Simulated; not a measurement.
Values are calculated unless marked as measured or tabulated.
Md3+, configuration [Xe] 4f14 5d10 5f12 6s1 6p6 7s1 (not the ground configuration).

Code: a radial shooting solver on a logarithmic mesh with Libxc functionals. Model: Dirac Kohn-Sham, PBE, spin-unpolarised, spherical densities, finite nucleus; open shells fill j = l - 1/2 first; Fermi nuclear charge, rms radius 5.89 fm (estimated from 0.836 A^(1/3) + 0.57 fm).

Energy parts (hartree):
| part | energy |
|---|---|
| total | -35806.9804 |
| kinetic | 46417.1251 |
| electron-nucleus | -94702.9196 |
| Hartree | 13049.4187 |
| exchange-correlation | -570.6045 |

Orbitals (lengths in bohr, moments of r in powers of bohr; <r^-3> diverges for s and p1/2; r(90%) holds 90 % of the orbital's charge):
[
 {"orbital": "1s1/2", "occ.": "2", "eigenvalue (hartree)": "-5358.126", "<r^-3>": "-", "<r>": "0.01181", "<1/r>": "146.4", "r(90%)": "0.0221"},
 {"orbital": "2s1/2", "occ.": "2", "eigenvalue (hartree)": "-1039.187", "<r^-3>": "-", "<r>": "0.04866", "<1/r>": "37.89", "r(90%)": "0.0777"},
 {"orbital": "2p1/2", "occ.": "2", "eigenvalue (hartree)": "-1007.102", "<r^-3>": "-", "<r>": "0.03877", "<1/r>": "37.99", "r(90%)": "0.0666"},
 {"orbital": "2p3/2", "occ.": "4", "eigenvalue (hartree)": "-780.7873", "<r^-3>": "49880", "<r>": "0.05031", "<1/r>": "25.42", "r(90%)": "0.0819"},
 {"orbital": "3s1/2", "occ.": "2", "eigenvalue (hartree)": "-270.8172", "<r^-3>": "-", "<r>": "0.1274", "<1/r>": "13.61", "r(90%)": "0.189"},
 {"orbital": "3p1/2", "occ.": "2", "eigenvalue (hartree)": "-255.7406", "<r^-3>": "-", "<r>": "0.1188", "<1/r>": "13.55", "r(90%)": "0.181"},
 {"orbital": "3p3/2", "occ.": "4", "eigenvalue (hartree)": "-202.3364", "<r^-3>": "12900", "<r>": "0.1394", "<1/r>": "10.21", "r(90%)": "0.209"},
 {"orbital": "3d3/2", "occ.": "4", "eigenvalue (hartree)": "-178.6060", "<r^-3>": "2318", "<r>": "0.1196", "<1/r>": "10.11", "r(90%)": "0.186"},
 {"orbital": "3d5/2", "occ.": "6", "eigenvalue (hartree)": "-168.4258", "<r^-3>": "1678", "<r>": "0.1255", "<1/r>": "9.509", "r(90%)": "0.194"},
 {"orbital": "4s1/2", "occ.": "2", "eigenvalue (hartree)": "-73.51686", "<r^-3>": "-", "<r>": "0.2746", "<1/r>": "5.839", "r(90%)": "0.393"},
 {"orbital": "4p1/2", "occ.": "2", "eigenvalue (hartree)": "-66.44422", "<r^-3>": "-", "<r>": "0.2712", "<1/r>": "5.737", "r(90%)": "0.393"},
 {"orbital": "4p3/2", "occ.": "4", "eigenvalue (hartree)": "-51.88237", "<r^-3>": "3585", "<r>": "0.3103", "<1/r>": "4.593", "r(90%)": "0.448"},
 {"orbital": "4d3/2", "occ.": "4", "eigenvalue (hartree)": "-40.72441", "<r^-3>": "616.8", "<r>": "0.3037", "<1/r>": "4.421", "r(90%)": "0.449"},
 {"orbital": "4d5/2", "occ.": "6", "eigenvalue (hartree)": "-38.15405", "<r^-3>": "433.0", "<r>": "0.3148", "<1/r>": "4.209", "r(90%)": "0.464"},
 {"orbital": "4f5/2", "occ.": "6", "eigenvalue (hartree)": "-23.45024", "<r^-3>": "112.9", "<r>": "0.2970", "<1/r>": "3.974", "r(90%)": "0.456"},
 {"orbital": "4f7/2", "occ.": "8", "eigenvalue (hartree)": "-22.73198", "<r^-3>": "104.2", "<r>": "0.3023", "<1/r>": "3.894", "r(90%)": "0.463"},
 {"orbital": "5s1/2", "occ.": "2", "eigenvalue (hartree)": "-17.96652", "<r^-3>": "-", "<r>": "0.5568", "<1/r>": "2.656", "r(90%)": "0.785"},
 {"orbital": "5p1/2", "occ.": "2", "eigenvalue (hartree)": "-15.01827", "<r^-3>": "-", "<r>": "0.5725", "<1/r>": "2.546", "r(90%)": "0.813"},
 {"orbital": "5p3/2", "occ.": "4", "eigenvalue (hartree)": "-11.21505", "<r^-3>": "929.9", "<r>": "0.6542", "<1/r>": "2.106", "r(90%)": "0.929"},
 {"orbital": "5d3/2", "occ.": "4", "eigenvalue (hartree)": "-6.89673", "<r^-3>": "137.9", "<r>": "0.7127", "<1/r>": "1.888", "r(90%)": "1.03"},
 {"orbital": "5d5/2", "occ.": "6", "eigenvalue (hartree)": "-6.33462", "<r^-3>": "94.85", "<r>": "0.7402", "<1/r>": "1.803", "r(90%)": "1.07"},
 {"orbital": "6s1/2", "occ.": "1", "eigenvalue (hartree)": "-3.55636", "<r^-3>": "-", "<r>": "1.209", "<1/r>": "1.120", "r(90%)": "1.71"},
 {"orbital": "6p1/2", "occ.": "2", "eigenvalue (hartree)": "-2.64652", "<r^-3>": "-", "<r>": "1.328", "<1/r>": "1.006", "r(90%)": "1.90"},
 {"orbital": "6p3/2", "occ.": "4", "eigenvalue (hartree)": "-2.00690", "<r^-3>": "147.6", "<r>": "1.566", "<1/r>": "0.8245", "r(90%)": "2.25"},
 {"orbital": "5f5/2", "occ.": "6", "eigenvalue (hartree)": "-1.57198", "<r^-3>": "14.15", "<r>": "1.001", "<1/r>": "1.319", "r(90%)": "1.57"},
 {"orbital": "5f7/2", "occ.": "6", "eigenvalue (hartree)": "-1.48628", "<r^-3>": "12.69", "<r>": "1.029", "<1/r>": "1.283", "r(90%)": "1.62"},
 {"orbital": "6d3/2", "occ.": "0", "eigenvalue (hartree)": "-1.00736", "<r^-3>": "12.60", "<r>": "2.128", "<1/r>": "0.5944", "r(90%)": "3.15"},
 {"orbital": "7s1/2", "occ.": "1", "eigenvalue (hartree)": "-0.98795", "<r^-3>": "-", "<r>": "2.817", "<1/r>": "0.4525", "r(90%)": "3.98"},
 {"orbital": "6d5/2", "occ.": "0", "eigenvalue (hartree)": "-0.95715", "<r^-3>": "8.424", "<r>": "2.226", "<1/r>": "0.5656", "r(90%)": "3.29"},
 {"orbital": "7p1/2", "occ.": "0", "eigenvalue (hartree)": "-0.77479", "<r^-3>": "-", "<r>": "3.236", "<1/r>": "0.3918", "r(90%)": "4.58"},
 {"orbital": "7p3/2", "occ.": "0", "eigenvalue (hartree)": "-0.67030", "<r^-3>": "26.01", "<r>": "3.674", "<1/r>": "0.3429", "r(90%)": "5.17"},
 {"orbital": "6f5/2", "occ.": "0", "eigenvalue (hartree)": "-0.37632", "<r^-3>": "0.4320", "<r>": "4.469", "<1/r>": "0.2703", "r(90%)": "6.52"},
 {"orbital": "6f7/2", "occ.": "0", "eigenvalue (hartree)": "-0.37367", "<r^-3>": "0.4198", "<r>": "4.513", "<1/r>": "0.2684", "r(90%)": "6.57"}
]

The highest occupied level is 7s1/2 at -26.884 eV. The configuration is held as typed, so some empty levels lie below it. The electron density at the nucleus is 1.328e+07 e/bohr^3. The density falls to 0.001 e/bohr^3 at r = 3.90 bohr.

Timing: the run behind this took 0.27 s (wall time) on one thread (processor not recorded).
